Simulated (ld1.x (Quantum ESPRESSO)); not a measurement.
zirconium: PAW pseudisation with PBE, scalar-relativistic reference atom.

ld1.x (Quantum ESPRESSO) 7.5 input, shortened:

```
&input
   title='Zr', zed=40., rel=1, dft='PBE', iswitch=3,
   config='[Kr] 4d2 5s1.75 5p0.25'
 /
 &inputp
   pseudotype=3, lpaw=.true., tm=.true., lloc=-1, rcloc=2.70,
   nlcc=.true., new_core_ps=.true.,
   which_augfun='PSQ', rmatch_augfun_nc=.true.
 /
6
5S  1  0   1.75   0.00  2.80  3.40  0.0
5S  1  0   0.00   3.45  2.80  3.40  0.0
4P  2  1   6.00   0.00  2.10  2.90  0.0
5P  3  1   0.25   0.00  2.10  2.90  0.0
4D  3  2   2.00   0.00  2.30  2.45  0.0
4D  3  2   0.00   1.80  2.30  2.45  0.0
 &test
   configts(1)='4p6 4d2 5s1.75 5p0.25'
 /
```

All-electron outer shells of the reference configuration (PBE, scalar-relativistic, ld1.x):

| shell | level (eV) | outermost node (bohr) | outermost maximum (bohr) |
| --- | --- | --- | --- |
| 3d | -175.03 | – | 0.35 |
| 4s | -54.83 | 0.55 | 1.08 |
| 4p | -32.78 | 0.56 | 1.17 |
| 5s | -4.63 | 1.47 | 3.15 |
| 4d | -3.87 | 0.58 | 1.59 |
| 5p | -1.63 | 1.70 | 4.10 |

What the tests gave:

| Property | Result |
| --- | --- |
| Cutoffs needed | 15 Ry and 18 Ry (the cutoffs (Ry, on a coarse ladder) from which the occupation-weighted sum of valence levels, in a spherical-Bessel basis at the reference potential, stays within 10 and 1 mRy of its value at 400 Ry) |
| Ghost test | ghost state, extra bound levels that the all-electron valence spectrum of the same l lacks: s at -49.3 eV; a true bound ghost makes a file unfit for plane-wave use (spherical-Bessel basis up to 400 Ry, 20 bohr box) |
| Largest excitation error | -120 meV (all-electron minus pseudo) for 4p5 4d2 5s2 5p0, out of 7 test configurations |
| Lowest eigenvalue of the overlap operator | 0.01 (s channel) |
| Density cutoff estimated by the generator | 89 Ry |

Generation and tests took about 2.4 s on one core of a shared server CPU.
